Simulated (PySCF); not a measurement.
All values below come from B3LYP-D3(BJ)/def2-TZVP // PBE-D3(BJ)/def2-SVP in PySCF 2.14.0. Isolated molecules, 0 K electronic values unless said otherwise. B3LYP has the VWN-RPA correlation part, as in Gaussian. 

Reference species: [Ti(CH3)4] (neutral, multiplicity 1).

```yaml
mean_distance_from_the_central_atom_to_its_bonded_neighbours: 2.070 Å
coordination_number: 4
HOMO–LUMO gap: 5.63 eV
charge on the central atom (meta-Löwdin): 1.30 e
```

After one change: the mean distance from the central atom to its bonded neighbours rises by 0.258 Å; the coordination number hardly moves; the HOMO–LUMO gap falls by 1.12 eV; the charge on the central atom (meta-Löwdin) falls by 0.22 e.

Task: Which change was made? The new species is one of these.
(A) [Ti(CH3)(Br)3]
(B) [Ti(CH3)2(Br)2]
(C) [Ti(CH3)3(Br)]
(D) [Ti(Br)4]

Result: D, [Ti(Br)4]
